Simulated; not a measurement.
Atom: rhodium atom, Rh (charge 0, quartet).

Basis-set convergence of Hartree-Fock and CCSD(T) correlation energies (hartree) with the program. Valence correlation only, unless marked. Open shells are spin-unrestricted. Spin-orbit coupling is left out. Frozen are the shells of the preceding noble gas and the d and f shells that filled before the atom's block. In def2 rows, elements after Kr have scalar-relativistic effective core potentials.

```tsv
basis	functions	E(HF)	E(corr, CCSD(T))
def2-SVP	31	-109.71692	-0.15219
def2-TZVPP	56	-109.74533	-0.24569
def2-QZVPP	88	-109.74649	-0.26752
```

Extrapolating the two largest sets (X = 3 and 4) as X^-3: E(corr) = (64·(-0.26752) - 27·(-0.24569))/37 = -0.2834 Eh, an estimate of the basis-set limit. The largest set recovers 94.4 % of it, the smallest 53.7 %.
